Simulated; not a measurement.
Results of a calculation; reference values are marked as such.
Ac2+, 87 electrons, occupied as [Hg] 6p5 7s2 (not the ground configuration).

Level of theory: Dirac Kohn-Sham, PBE, spin-unpolarised, spherical densities, finite nucleus; open shells are shared between the two j in proportion to 2j + 1; Fermi nuclear charge, rms radius 5.6697 fm (a radial shooting solver on a logarithmic mesh with Libxc functionals).

Energy parts (hartree):
part                       energy
total                 -25772.0841
kinetic                31000.6831
electron-nucleus      -65949.6241
Hartree                 9626.5749
exchange-correlation    -449.7181

Orbitals (lengths in bohr, moments of r in powers of bohr; r(max) is where P^2 peaks):
| orbital | occ. | eigenvalue (hartree) | r(max) | <1/r> | <r^2> | <r> |
|---|---|---|---|---|---|---|
| 1s1/2 | 2 | -3923.947 | 0.008617 | 115.6 | 0.0002874 | 0.01434 |
| 2s1/2 | 2 | -724.2561 | 0.05105 | 29.03 | 0.004257 | 0.05946 |
| 2p1/2 | 2 | -698.2075 | 0.03672 | 29.00 | 0.002951 | 0.04833 |
| 2p3/2 | 4 | -578.7915 | 0.04527 | 21.93 | 0.004120 | 0.05815 |
| 3s1/2 | 2 | -181.0941 | 0.1439 | 10.60 | 0.02752 | 0.1547 |
| 3p1/2 | 2 | -169.1366 | 0.1334 | 10.51 | 0.02479 | 0.1455 |
| 3p3/2 | 4 | -141.8704 | 0.1504 | 8.649 | 0.03097 | 0.1632 |
| 3d3/2 | 4 | -122.4910 | 0.1160 | 8.552 | 0.02335 | 0.1410 |
| 3d5/2 | 6 | -116.8647 | 0.1206 | 8.163 | 0.02500 | 0.1463 |
| 4s1/2 | 2 | -45.50484 | 0.3210 | 4.534 | 0.1288 | 0.3376 |
| 4p1/2 | 2 | -40.14968 | 0.3172 | 4.426 | 0.1290 | 0.3365 |
| 4p3/2 | 4 | -33.16531 | 0.3507 | 3.785 | 0.1575 | 0.3723 |
| 4d3/2 | 4 | -24.51211 | 0.3393 | 3.600 | 0.1587 | 0.3710 |
| 4d5/2 | 6 | -23.21694 | 0.3491 | 3.464 | 0.1680 | 0.3819 |
| 4f5/2 | 6 | -11.87888 | 0.2999 | 3.180 | 0.1665 | 0.3761 |
| 4f7/2 | 8 | -11.55265 | 0.3043 | 3.129 | 0.1713 | 0.3816 |
| 5s1/2 | 2 | -10.29029 | 0.6753 | 1.980 | 0.5716 | 0.7150 |
| 5p1/2 | 2 | -8.27127 | 0.6978 | 1.868 | 0.6281 | 0.7478 |
| 5p3/2 | 4 | -6.70402 | 0.7698 | 1.634 | 0.7689 | 0.8276 |
| 5d3/2 | 4 | -3.74936 | 0.8436 | 1.405 | 1.011 | 0.9430 |
| 5d5/2 | 6 | -3.52175 | 0.8680 | 1.355 | 1.074 | 0.9722 |
| 6s1/2 | 2 | -2.13059 | 1.457 | 0.8375 | 2.784 | 1.580 |
| 6p1/2 | 1.66667 | -1.55414 | 1.595 | 0.7437 | 3.474 | 1.761 |
| 6p3/2 | 3.33333 | -1.28706 | 1.776 | 0.6543 | 4.337 | 1.968 |
| 7s1/2 | 2 | -0.59224 | 3.314 | 0.3571 | 14.09 | 3.564 |

The highest occupied level is 7s1/2 at -16.116 eV. The density falls to 0.001 e/bohr^3 at r = 4.89 bohr. Summed over all electrons, <r^2> = 75.62 bohr^2, which gives a Langevin (diamagnetic) susceptibility term of -59.9 x 10^-6 cm^3/mol. The electron density at the nucleus is 4.846e+06 e/bohr^3.

The calculation behind this needed 0.18 s of wall time on one thread (processor not recorded).
